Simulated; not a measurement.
The gradient vanishes at this geometry of [GeHF4]− (point group C2v).

```xyz
6

Ge    -0.0330    -0.0571     0.0000
F     -0.0285    -0.0493     1.8457
F     -0.0285    -0.0493    -1.8457
F      1.7487     0.0321     0.0000
F     -0.8467     1.5305     0.0000
H     -0.8121    -1.4066     0.0000
```
Charge -1, spin multiplicity 1.

**Question.** Is this stationary point a minimum or a saddle point for PBE/def2-TZVPD, restricted? Give the evidence from the Hessian.

**Answer.** Minimum. Vibrational wavenumbers (cm⁻¹): 115, 183, 288, 295, 309, 463 (the lowest ones).
